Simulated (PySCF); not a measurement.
## Dipole response of Fr⁻ (francium, charge -1)

[Rn] 7s2, closed-shell 1S. All numbers are calculated (PySCF 2.14, the spin-free X2C one-electron Hamiltonian (Gaussian nucleus), in aug-cc-pwCVTZ-X2C with one added diffuse shell each of s, p, d, f type (13s12p10d6f, 141 functions)). Coupled (time-dependent) response in atomic units; α is the mean over directions.

```
method  mean α (bohr³)  C₆ (like pair)     S(−4)
   UHF            3302          173100  10170000
```

S(−4) is the Cauchy moment in α(ω) = α(0) + S(−4) ω² + …

α(iu) at UHF:

```csv
u (hartree),α(iu) (bohr³)
0,3302
0.0500,602.7
0.100,207.6
0.200,69.37
0.300,39.22
0.500,20.64
0.750,12.42
1.00,8.471
1.50,4.780
2.00,3.136
3.00,1.702
5.00,0.7488
```

A single London oscillator, α(iu) = α/(1 + u²/ω²), gives C₆ = (3/4) ω α². Matching the computed C₆ needs ω = 4 × 173100 / (3 × 3302²) = 0.0212 hartree.

For an ion, C₆ is the dispersion term alone; charge-induced terms of lower order in 1/R come first.

Spin-orbit coupling, which splits the p, d and f shells strongly at this Z, is absent. The outer electron is barely bound at this level, so radii and moments hang on the diffuse functions.
